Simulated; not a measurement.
Results of a calculation; reference values are marked as such.
The phosphorus ion P4+, configuration [Ne] 3s1.

Level of theory: scalar-relativistic Kohn-Sham, r2SCAN, spin-polarised, spherical densities, finite nucleus; open shells are filled with parallel spins first; meta-GGA in the generalised Kohn-Sham scheme; Fermi nuclear charge, rms radius 3.1889 fm (a radial shooting solver on a logarithmic mesh with Libxc functionals).

Energy parts (hartree):
| part | energy |
|---|---|
| total | -338.00519 |
| kinetic | 339.18388 |
| electron-nucleus | -783.19197 |
| Hartree | 127.80551 |
| exchange-correlation | -21.80261 |

Orbitals (lengths in bohr, moments of r in powers of bohr; r(max) is where P^2 peaks):
[
 {"orbital": "1s up", "occ.": "1", "eigenvalue (hartree)": "-79.19530", "<r^2>": "0.01444", "r(max)": "0.06765", "<r^4>": "0.0005413"},
 {"orbital": "1s down", "occ.": "1", "eigenvalue (hartree)": "-79.18608", "<r^2>": "0.01445", "r(max)": "0.06766", "<r^4>": "0.0005414"},
 {"orbital": "2s up", "occ.": "1", "eigenvalue (hartree)": "-8.61959", "<r^2>": "0.3159", "r(max)": "0.4172", "<r^4>": "0.1817"},
 {"orbital": "2s down", "occ.": "1", "eigenvalue (hartree)": "-8.61051", "<r^2>": "0.3160", "r(max)": "0.4175", "<r^4>": "0.1804"},
 {"orbital": "2p up", "occ.": "3", "eigenvalue (hartree)": "-6.73323", "<r^2>": "0.2890", "r(max)": "0.3534", "<r^4>": "0.1809"},
 {"orbital": "2p down", "occ.": "3", "eigenvalue (hartree)": "-6.72032", "<r^2>": "0.2875", "r(max)": "0.3535", "<r^4>": "0.1764"},
 {"orbital": "3s up", "occ.": "1", "eigenvalue (hartree)": "-2.19893", "<r^2>": "2.907", "r(max)": "1.432", "<r^4>": "12.74"}
]

The highest occupied level is 3s up at -59.836 eV. Spin moment in Bohr magnetons: 1. The electron density at the nucleus is 2389 e/bohr^3 (large components only). For comparison, the ionisation energy in NIST's Atomic Spectra Database is 65.025 eV (measured). In exact Kohn-Sham theory the highest level is minus the ionisation energy, but local and semilocal functionals leave it too shallow, through self-interaction and a potential that decays too fast; potentials with the right tail come closer. The spin density at the nucleus is 11.12 e/bohr^3 (1s 0.28, 2s 0.21, 3s 10.63). Summed over all electrons, <r^2> = 5.297 bohr^2, which gives a Langevin (diamagnetic) susceptibility term of -4.2 x 10^-6 cm^3/mol. The density falls to 0.001 e/bohr^3 at r = 2.75 bohr.

Time and hardware: the calculation behind this took 0.09 s (wall time) on one thread of Arm Neoverse V2. The host was shared, so the time is rough.
